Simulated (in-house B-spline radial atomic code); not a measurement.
Radial electron density of Fr⁻, [Rn] 7s2. Level of theory: scalar-relativistic (X2C) wB97X, spin-polarised, spherical fractional occupations, Fermi nucleus of rms radius 5.6951 fm; calculated with a B-spline radial code for spherical atoms.

One-electron X2C: radii and densities carry no picture-change correction, so inner-shell <1/r> comes out high (for 1s by about 2 % at Z = 33, 5 % at 54, 10 % at 75, 30 % at 118) and <r> low.

Columns: r (bohr), 4πr²n(r) (electrons per bohr), bar.

```
 0.00023     4.59 #
0.000294    6.313 ##
0.000376    8.622 ##
0.000481     11.7 ###
0.000616    15.81 ####
0.000788    21.17 ######
 0.00101    28.17 #######
 0.00129    36.94 ##########
 0.00165    47.89 #############
 0.00211    61.04 ################
  0.0027    76.19 ####################
 0.00345    92.42 #########################
 0.00442    108.5 #############################
 0.00565    121.7 ################################
 0.00723    129.6 ##################################
 0.00924    129.8 ###################################
  0.0118    122.6 #################################
  0.0151    112.5 ##############################
  0.0194    108.4 #############################
  0.0248    119.2 ################################
  0.0317    143.7 ######################################
  0.0405    165.3 ############################################
  0.0518    163.6 ############################################
  0.0663    141.2 ######################################
  0.0848    131.8 ###################################
   0.109    151.4 ########################################
   0.139    156.1 ##########################################
   0.178    118.6 ################################
   0.227    93.34 #########################
   0.291    107.9 #############################
   0.372    101.9 ###########################
   0.476    61.83 ################
   0.608    37.15 ##########
   0.778    31.15 ########
   0.996    21.87 ######
    1.27    12.14 ###
    1.63    7.498 ##
    2.08    5.032 #
    2.67    2.611 #
    3.41    1.077 
    4.36   0.5019 
    5.58   0.3413 
    7.14   0.2418 
    9.14   0.1473 
    11.7  0.06905 
      15  0.01664 
    19.1 0.002165 
    24.5 0.000167
```

On this grid the curve has 4 maxima, near 0.00924, 0.0405, 0.139, 0.291 bohr.

The 6p down radial function P(r) = rR(r), positive near the nucleus:

```json
{"r (bohr)": "0.000481", "P": "0.0007674"}
{"r (bohr)": "0.000788", "P": "0.001504"}
{"r (bohr)": "0.00129", "P": "0.003007"}
{"r (bohr)": "0.00211", "P": "0.006113"}
{"r (bohr)": "0.00345", "P": "0.0125"}
{"r (bohr)": "0.00565", "P": "0.02533"}
{"r (bohr)": "0.00924", "P": "0.04907"}
{"r (bohr)": "0.0151", "P": "0.08644"}
{"r (bohr)": "0.0248", "P": "0.1259"}
{"r (bohr)": "0.0405", "P": "0.116"}
{"r (bohr)": "0.0663", "P": "-0.01413"}
{"r (bohr)": "0.109", "P": "-0.1752"}
{"r (bohr)": "0.178", "P": "-0.01821"}
{"r (bohr)": "0.291", "P": "0.2543"}
{"r (bohr)": "0.476", "P": "-0.131"}
{"r (bohr)": "0.778", "P": "-0.3368"}
{"r (bohr)": "1.27", "P": "0.4053"}
{"r (bohr)": "2.08", "P": "0.7603"}
{"r (bohr)": "3.41", "P": "0.3714"}
{"r (bohr)": "5.58", "P": "0.06714"}
{"r (bohr)": "9.14", "P": "0.004911"}
```

Cost: the calculation behind this needed 7.3 s of wall time on one thread (processor not recorded).
